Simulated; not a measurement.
Consider the hydrogenolysis of a Zn–C bond: `[CH3][Zn][F]` + H₂ → `[F][ZnH]` + CH₄.

Gas-phase electronic energies from the program, PBE0-D4/def2-TZVP geometries. CCSD(T)/CBS adds triple-zeta CCSD(T) − MP2 to the extrapolated MP2 energy (def2 sets, frozen cores). This one scheme is used for every species. DFT in def2-TZVPP. B3LYP here is the variant with VWN-RPA as its local correlation; programs differ in this. Scalar relativity is left out up to krypton.

`[CH3][Zn][F]`:

```xyz
6

C     0.314    0.430   -0.514
Zn   -0.498   -0.681    0.814
F    -1.243   -1.700    2.033
H    -0.134    1.425   -0.502
H     1.385    0.528   -0.324
H     0.175   -0.002   -1.507
```

H₂:

Cartesian coordinates in Å:
```
H 0.248 0.144 -0.238
H -0.248 -0.144 0.238
```

`[F][ZnH]`:

Z-matrix (Å, degrees):
```
Zn
F 1 1.750
H 1 1.507 2 180.0
```

CH₄:

Cartesian coordinates in Å:
```
C 0.000 0.000 0.000
H -0.094 0.775 0.761
H 0.094 0.464 -0.981
H -0.885 -0.636 0.018
H 0.885 -0.603 0.203
```

Q: Is it downhill or uphill in electronic energy at CCSD(T)/CBS, and by how much? (Estimate.)

A: the program gave: Downhill: ΔE = -34.6 kJ/mol.

Q: What do these levels give: LDA (SPW92), BLYP-D4, BLYP, B3LYP, CCSD(T)/def2-SVP, HF/def2-QZVPP? (Estimate.)

A: The calculation gave: LDA (SPW92) -35.0, BLYP-D4 -37.3, BLYP -41.6, B3LYP -45.2, CCSD(T)/def2-SVP -49.3, HF/def2-QZVPP -64.9 kJ/mol.

Largest T1 diagnostic among the species: 0.018.

From BLYP to BHLYP (50 % exact exchange), in def2-TZVPP and without D4, ΔE moves by −9.6 kJ/mol. Leaving LDA and LC-ωPBE aside and taking each functional with its dispersion term where it has one, the values, not all of them listed here, spread over 17.9 kJ/mol, from B97M-V to revPBE-D4. At CCSD(T), def2-SVP lies −14.7 kJ/mol from the extrapolated value and def2-TZVPP −4.7 kJ/mol.

Wall-clock times of runs on species here (2 to 6 atoms): CCSD(T)/def2-SVP single point (2 runs), 0.1 to 0.2 s each on 2 threads; revPBE-D4/def2-TZVPP single point (4 runs), 0.1 to 0.76 s each on 2 to 4 threads; B97M-V/def2-TZVPP single point (4 runs), 0.15 to 2.1 s each on 2 to 4 threads; PBE0-D4/def2-TZVP vibrational analysis (4 runs), 0.15 to 15 s each on 2 to 4 threads. They ran on AMD EPYC 7R13 or Intel Xeon 6975P-C (where recorded). Some hosts were shared, and the program was a development build.
